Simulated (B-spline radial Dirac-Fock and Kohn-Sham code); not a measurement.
Level of theory: a relativistic independent-particle model: LDA orbitals of the hole state, radiative multipoles to third order, Auger rates from the Coulomb interaction with a continuum orbital, Dirac-Fock energies; an atomic code on a B-spline grid. Free neutral atoms.

**Question.** Order these holes by fluorescence yield, smallest first.
A. Ti L2 (2p1/2)
B. Mo L2 (2p1/2)
C. No L3 (2p3/2)
D. Kr L2 (2p1/2)
E. Er K (1s)

**Answer.** A (0.00128), D (0.0206), B (0.0361), C (0.528), E (0.947).

Values without a named source are computed, but for edge energies of neutral atoms, which are taken from tables.
